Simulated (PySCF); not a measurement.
Run record: excited-state job, `ClB(Br)[C@H]1[C@@H]2CC[C@@H]21`.

Method: TDDFT PBE0/def2-SVPD, vertical, gas phase, core orbitals frozen in the response (PySCF 2.14.0, density-fitted response routines). Geometry: GFN2-xTB. The command runs a driver script over a list of jobs; the input below is this job's line of settings and its coordinates in Å.

Command:
```bash
OMP_NUM_THREADS=1 python probes_run.py task.json out
```

Input:
```
{"job": {"kind": "uv", "xc": "PBE0", "basis": "def2-SVPD", "nstates": 8, "ntriplets": 3}, "charge": 0, "multiplicity": 1}
Cl     2.403612    -1.360486    -1.675264
B      2.245156    -0.036793    -0.579167
Br     3.761277     1.028426    -0.206296
C      0.896463     0.293139     0.095924
C     -0.402212     0.052685    -0.668183
C     -1.555314     0.652489     0.122318
C     -1.192972    -0.277221     1.301062
C     -0.052744    -0.842411     0.467159
H      0.887093     1.145466     0.771042
H     -0.398906    -0.132467    -1.729596
H     -2.526818     0.430314    -0.312006
H     -1.485479     1.722630     0.312419
H     -1.964641    -1.012613     1.515553
H     -0.898050     0.212422     2.228344
H      0.279121    -1.867590     0.471418
```

Output:
```
coarse grid: 62032 points
cycle   1  E = -3252.6465496858  dE =  1.932e-01  |g| = 3.427e-01  |ddm| = 6.776e+00
cycle   2  E = -3252.6375691527  dE =  8.981e-03  |g| = 3.983e-01  |ddm| = 1.203e+00
cycle   3  E = -3252.6781415185  dE = -4.057e-02  |g| = 6.233e-02  |ddm| = 6.874e-01
cycle   4  E = -3252.6789998043  dE = -8.583e-04  |g| = 2.226e-02  |ddm| = 1.989e-01
cycle   5  E = -3252.6791142660  dE = -1.145e-04  |g| = 7.461e-03  |ddm| = 5.009e-02
cycle   6  E = -3252.6791281353  dE = -1.387e-05  |g| = 1.963e-03  |ddm| = 1.862e-02
cycle   7  E = -3252.6791290419  dE = -9.066e-07  |g| = 3.749e-04  |ddm| = 4.724e-03
final grid: 129672 points
cycle   8  E = -3252.6790955294  dE = -1.020e-07  |g| = 5.497e-04  |ddm| = 1.807e-02
cycle   9  E = -3252.6790954364  dE =  9.298e-08  |g| = 7.962e-04  |ddm| = 3.122e-03
cycle  10  E = -3252.6790956132  dE = -1.767e-07  |g| = 5.636e-05  |ddm| = 1.732e-03
cycle  11  E = -3252.6790956139  dE = -7.926e-10  |g| = 1.031e-05  |ddm| = 1.271e-04
converged SCF energy = -3252.6790956139

Static polarisability (au): isotropic 102.956, principal 81.644 99.027 128.196

Singlet excitations
state   eV       nm        f      main configurations
  1   5.3439    232.0   0.00077   H->L 0.89, H-2->L 0.10
  2   5.7434    215.9   0.00076   H-2->L 0.88, H->L 0.09
  3   6.0521    204.9   0.36692   H-1->L 0.98
  4   6.1267    202.4   0.00068   H-4->L 0.97
  5   6.6153    187.4   0.08657   H-3->L 0.95
  6   7.0880    174.9   0.01019   H-5->L 0.99
  7   7.2493    171.0   0.00714   H->L+1 0.94
  8   7.4082    167.4   0.00000   H-6->L 0.95

Triplet excitations (Tamm-Dancoff, eV): 5.0625 5.2708 5.5273
```

The SCF starts on a coarse grid where the log names one; the energy can jump when the final grid takes over, and dE then counts from the start density on the new grid. H and L stand for HOMO and LUMO; the number after each pair is its weight.

Q: How does the lowest singlet excitation compare with the HOMO–LUMO gap?

A: HOMO -7.94 eV and LUMO -1.28 eV give a gap of 6.66 eV; S1 at 5.34 eV lies 1.32 eV below it.

Q: Give S1 in cm⁻¹ and kJ/mol.

A: 5.3439 eV × 8065.54 = 43101 cm⁻¹; × 96.485 = 515.6 kJ/mol.

Summary of the converged run: HOMO -7.94 eV, LUMO -1.28 eV; lowest singlet 5.34 eV; lowest triplet 5.06 eV (Tamm–Dancoff); mean polarisability 103.0 au.

 Relativistic effects, spin–orbit coupling among them, are left out although an element past zinc is present.

Q: Estimate the wall time. Hardware: one thread, Intel Xeon at 2.50 GHz (x86_64), no GPU, shared host with 64 logical CPUs at a one-minute load of 60. And the peak memory of the process?

A: About 2.1 min, with 1.1 GiB resident at the peak, the Python interpreter and its libraries included.

One conformer stands for the species.
Labels such as C1 count atoms from 1, the log's own numbers from 0.
